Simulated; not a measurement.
`FC1OB1Cl`. Total charge 0; spin multiplicity 1.

Cartesian coordinates in Å:
```
F -1.034 0.258 -1.416
C -0.679 -0.011 -0.144
O 0.335 -1.072 -0.054
B 0.748 0.145 0.310
Cl 2.187 0.896 0.844
H -1.557 -0.217 0.460
```

**Question.** What are the harmonic wavenumbers in cm⁻¹ at PBE0-D4/def2-TZVP (finite differences of forces, unscaled)? (An estimate is asked.)

**Answer.** Computed: 170, 314, 488, 501, 611, 832, 1006, 1112, 1276, 1355, 1577, 3174.

**Question.** Is this a minimum?

**Answer.** Yes, all 12 modes are real.

**Question.** Give the ideal-gas thermochemistry at 298.15 K and 1 bar (rigid rotor, harmonic oscillator; point group C1, symmetry number 1).

**Answer.** Zero-point energy 74.3 kJ/mol; H(298) − E = 88.8 kJ/mol; entropy 300.3 J/(mol·K), of which translation 165.6, rotation 109.9, vibration 24.9; G(298) − E = -0.7 kJ/mol.

**Question.** Rotational constants (cm⁻¹)?

**Answer.** 0.4259, 0.06971, 0.06324.

Wall-clock times of runs on this molecule (6 atoms): PBE0-D4/def2-TZVP relaxation, 13 s; PBE0-D4/def2-TZVP vibrational analysis, 46 s. They ran on 4 threads (processor not recorded). The program was a development build.
